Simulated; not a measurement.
Q: All-electron atom: Cm XCIV in [He] 2s1. All-electron calculation, scalar-relativistic Kohn-Sham, PBEsol, spin-polarised, spherical densities, finite nucleus; open shells are filled with parallel spins first (spin-orbit coupling, left out, can overturn this in heavy ions); Fermi nuclear charge, rms radius 5.8153 fm. Program: a radial shooting solver on a logarithmic mesh with Libxc functionals. Some entries of the table are withheld. Estimate them.

orbital,occ.,eigenvalue (Ry),<r^2> (bohr^2)
1s up,1,(1),0.0002298
1s down,1,(2),0.0002297
2s up,1,-2676.080,0.003190
2s down,0,-2665.596,0.003191

A: 
(1) 1s up eigenvalue (Ry): -10478.07
(2) 1s down eigenvalue (Ry): -10475.09

Cost: the run behind this took 0.05 s (wall time) on one thread (processor not recorded).
